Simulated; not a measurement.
Initial-state core-level shifts of neutral einsteinium when its valence configuration changes from [Rn] 5f11 7s2. Calculated with a radial shooting solver on a logarithmic mesh with Libxc functionals: Dirac Kohn-Sham, BLYP, spin-unpolarised, spherical densities, point nucleus; open shells are shared between the two j in proportion to 2j + 1. Shifts are changes of the shell-averaged eigenvalues in eV (positive: less bound).

valence	1s	2s	3d	4s
5f10 7s2 7p1	-7.712	-8.006	-8.276	-8.255
5f11 7s1 7p1	-1.799	-1.777	-1.763	-1.766
5f11 6d1 7p1	-1.467	-1.396	-1.387	-1.392
5f11 6d0.5 7s1.5	-0.043	-0.021	-0.022	-0.023
5f11 6d1 7s1	-0.099	-0.056	-0.057	-0.059
5f11 6d2	-0.218	-0.132	-0.132	-0.136
5f9 7s2 7p2	-16.054	-16.720	-17.333	-17.256

Timing: 8 timed runs behind this needed 0.31 to 0.37 s of wall time each (median 0.33 s), on one thread (processor not recorded).
